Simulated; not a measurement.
Final energies of ReH4 in kcal/mol relative to the state "doublet", each level at its own relaxed geometry (unnamed code in def2-TZVP with def2 ECPs; the program runs unrestricted). A star marks a level that ends at another structure (bonds, symmetry or shape) than PBE0. A few starts can't show that the lowest structure is among them.

The multiplicity alone is fixed; the levels may sit in different spatial states of the open shells.

The structure taken as zero, at PBE0/def2-TZVP with def2 ECPs:

```xyz
5

Re     0.0000     0.0000     0.0000
H      0.0304    -0.0373     1.6400
H      1.5465     0.0332    -0.5471
H     -0.7768     1.3328    -0.5586
H     -0.8002    -1.3289    -0.5344
```
Charge 0, spin multiplicity 2.

| state | ends at PBE0 as | PBE | r2SCAN | B3LYP (VWN5) | PBE0 |
|---|---|---|---|---|---|
| doublet | bonds of the start, tetrahedral (D2d) | 0.0 | 0.0 | 0.0 | 0.0 |
| quartet | bonds of the start, four-coordinate with largest angles of 131° and 131° (D2d) | 5.6 | 1.8* | 6.0 | … |

Task: Estimate the withheld PBE0 energies.

Result: 
- quartet, PBE0: 2.1

* quartet, r2SCAN: same bonds, four-coordinate with largest angles of 134° and 134° (C3v); against PBE0: H–Re 1.65/1.76 against 1.68 Å; sorted bond angles differing by up to 54°, perhaps another electronic state.

Spin–orbit coupling is left out, which matters for heavy atoms.
